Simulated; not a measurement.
The mendelevium ion Md2+, 99 electrons, occupied as [Rn] 5f13 (the NIST ground configuration). Method: scalar-relativistic Kohn-Sham, PBE, spin-unpolarised, spherical densities, point nucleus; computed with a radial shooting solver on a logarithmic mesh with Libxc functionals.

Unscreened Slater integrals over Kohn-Sham orbitals (cm^-1). Empty in this configuration: 7s.

F0(5f,5f): 186890
F2(5f,5f): 91490
F4(5f,5f): 59440
F6(5f,5f): 43558
F0(5f,6p): 143550
F2(5f,6p): 61265
G2(5f,6p): 39224
G4(5f,6p): 28839
F0(5f,6s): 170010
G3(5f,6s): 51820
F0(5f,5d): 218520
F2(5f,5d): 104090
F4(5f,5d): 67414
G1(5f,5d): 124950
G3(5f,5d): 77323
G5(5f,5d): 55249
F0(5f,7s): 78500
G3(5f,7s): 4597.1
F0(6p,6p): 125710
F2(6p,6p): 68488
F0(6p,6s): 139310
G1(6p,6s): 83440
F0(6p,5d): 154780
F2(6p,5d): 49110
G1(6p,5d): 13492
G3(6p,5d): 12952
F0(6p,7s): 75495
G1(6p,7s): 8931.1
F0(6s,6s): 160900
F0(6s,5d): 189940
G2(6s,5d): 32546
F0(6s,7s): 77623
G0(6s,7s): 3182.5
F0(5d,5d): 270260
F2(5d,5d): 142730
F4(5d,5d): 97428
F0(5d,7s): 80593
G2(5d,7s): 2721.6
F0(7s,7s): 62312

Derived for the open shells (J is the average intra-shell exchange parameter used in DFT+U). 5f: F4/F2 = 0.650, F6/F2 = 0.476, J = (286 F2 + 195 F4 + 250 F6)/6435 = 7560 cm^-1.

Timing: the run behind this took 0.23 s of wall time on one thread (processor not recorded).
